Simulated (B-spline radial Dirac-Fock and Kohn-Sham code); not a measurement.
Energy-loss ionisation edge O1 of Pa

System: neutral protactinium, [Rn] 5f2 6d1 7s2. These are calculated numbers from a radial B-spline solver; the model is the first Born approximation with generalised oscillator strengths from a Dirac-Hartree-Slater potential (longitudinal and transverse terms; continuum final states only, so no white lines or fine structure). The edge is taken at 310.0 eV (tabulated value).

Generalised oscillator strength df/dE of the whole subshell in 10⁻³ per eV, against momentum transfer:

```
q (1/a₀)  30 eV above  65 eV above  125 eV above  150 eV above
  0.0400        0.460        0.429         0.386         0.369
  0.0695        0.460        0.430         0.386         0.369
   0.121        0.461        0.430         0.386         0.369
   0.210        0.462        0.430         0.386         0.370
   0.365        0.468        0.433         0.387         0.371
   0.634        0.492        0.444         0.392         0.374
    1.10        0.619        0.505         0.413         0.390
    1.91         1.40        0.983         0.598         0.511
    3.33         4.11         3.54          2.33          1.82
    5.78         2.10         2.79          3.73          3.77
    10.0      0.00291       0.0139        0.0567        0.0776
    17.5      0.00330      0.00368       0.00457       0.00497
    30.3     8.49e-05     9.26e-05      0.000105      0.000110
```

As q goes to zero the values tend to the optical oscillator strength. At 150 eV above the edge the largest value on this grid is at q = 5.78 per a₀; a free electron at rest would take up the loss of 460 eV at q = 5.81 per a₀, where the Bethe ridge forms once the loss is well above the edge energy.
